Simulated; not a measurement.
The cobalt ion Co2+, 25 electrons, occupied as [Ar] 3d7.

Method: Dirac Kohn-Sham, LDA (Slater exchange, Perdew-Wang correlation), spin-unpolarised, spherical densities, point nucleus; open shells are shared between the two j in proportion to 2j + 1; speed of light set to 102.777 atomic units (0.75 times the physical value, a model run); computed with a radial shooting solver on a logarithmic mesh with Libxc functionals.

Energy parts (eV):
| part | energy |
|---|---|
| total | -38054.226 |
| kinetic | 39100.802 |
| electron-nucleus | -91302.776 |
| Hartree | 15696.206 |
| exchange-correlation | -1548.459 |

Orbitals (lengths in bohr, moments of r in powers of bohr; <r^-3> diverges for s and p1/2):
\begin{tabular}{lrrr}
orbital & occ. & eigenvalue (eV) & <r^-3> \\ \hline
1s1/2 & 2 & -7654.905 & - \\
2s1/2 & 2 & -928.4854 & - \\
2p1/2 & 2 & -808.6221 & - \\
2p3/2 & 4 & -781.8666 & 540.0 \\
3s1/2 & 2 & -123.1304 & - \\
3p1/2 & 2 & -87.4668 & - \\
3p3/2 & 4 & -84.0900 & 68.63 \\
3d3/2 & 2.8 & -27.4682 & 6.206 \\
3d5/2 & 4.2 & -27.1169 & 5.985 \\
\end{tabular}

The highest occupied level is 3d5/2 at -27.117 eV. The density falls to 0.001 e/bohr^3 at r = 3.02 bohr.

The calculation behind this took 0.15 s of wall time on one thread (processor not recorded).
